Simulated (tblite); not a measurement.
Start geometry of `OCC[SiH]1[SiH2][SiH2][SiH2][SiH2]1` from a force field or distance geometry (Å):
```
atom  x, y, z in Å
O1     1.3778    1.3328   -1.2339
C2     1.9085    0.0357   -1.3730
C3     2.1466   -0.5882    0.0151
Si4    0.6407   -0.8968    1.0772
Si5   -0.2843    1.0902    1.8204
Si6   -2.1696    1.4666    0.5297
Si7   -2.1998   -0.1829   -1.0787
Si8   -1.0666   -1.9306   -0.0617
H9     2.0925    1.9190   -0.9312
H10    2.8570    0.1065   -1.9027
H11    1.2302   -0.5694   -1.9775
H12    2.6526   -1.5438   -0.1250
H13    2.8137    0.0616    0.5902
H14    1.0627   -1.7301    2.2515
H15    0.7171    2.1954    1.6892
H16   -0.6676    0.9650    3.2583
H17   -2.1760    2.8351   -0.0618
H18   -3.3689    1.3199    1.3990
H19   -3.5912   -0.5719   -1.4375
H20   -1.4709    0.2351   -2.2987
H21   -0.5433   -2.9067   -1.0501
H22   -1.9716   -2.6230    0.9004
```

Q: What comes out of this run: GFN2-xTB geometry optimisation, gas phase in tblite?

A: 
```
atom  x, y, z in Å
O1     0.8020    1.0373   -1.0452
C2     1.7657    0.0150   -1.2401
C3     2.2210   -0.5912    0.0752
Si4    0.6829   -0.9699    1.1645
Si5   -0.2060    1.0801    1.8658
Si6   -1.9033    1.6232    0.3574
Si7   -2.2181   -0.2057   -1.0534
Si8   -0.9383   -1.9638   -0.2001
H9     1.2434    1.8067   -0.6713
H10    2.6121    0.4037   -1.8229
H11    1.2609   -0.7427   -1.8446
H12    2.8021   -1.4874   -0.1354
H13    2.8884    0.1053    0.5867
H14    1.2471   -1.8067    2.2415
H15    0.8242    2.1342    1.9600
H16   -0.6939    0.9904    3.2503
H17   -1.6137    2.8703   -0.3632
H18   -3.1473    1.9468    1.0770
H19   -3.6381   -0.5839   -1.1452
H20   -1.8622    0.0867   -2.4465
H21   -0.3765   -2.8581   -1.2250
H22   -1.7628   -2.8708    0.6136
```

The energy falls by 38.0 kJ/mol over 113 L-BFGS steps, the largest force on an atom goes from 1.28 to 0.009 eV/Å, and the atoms move by 0.390 Å rms after alignment. The bond that changes most is C3–Si4 (sp3 carbon bound to silicon to SiH silicon), which lengthens by 0.054 Å. Bonds longer at the end by more than 0.005 Å: 8 of 22; shorter: 11. Among the angles that change most is C2–C3–Si4, from 117.0° to 109.2°. Among the dihedrals that turn most is H18–Si6–Si7–H20, from 153° to 124°. Rotational constants go from 944.2, 705.6, 633.8 to 964.3, 780.6, 656.6 MHz. The orientation of the end geometry is arbitrary; only internal coordinates are fixed.

Its GFN2-xTB frequencies are all real (lowest 41 cm⁻¹). The numbers are those of one conformer.

These are computed values.

Wall time of the runs with 22 atoms in the input: GFN2-xTB geometry optimisation, 2.7 s; GFN2-xTB harmonic vibrations run, 3.5 s. They ran on one thread of Intel Xeon. Each time covers all that its run computed. The hosts were shared, so the times are rough.
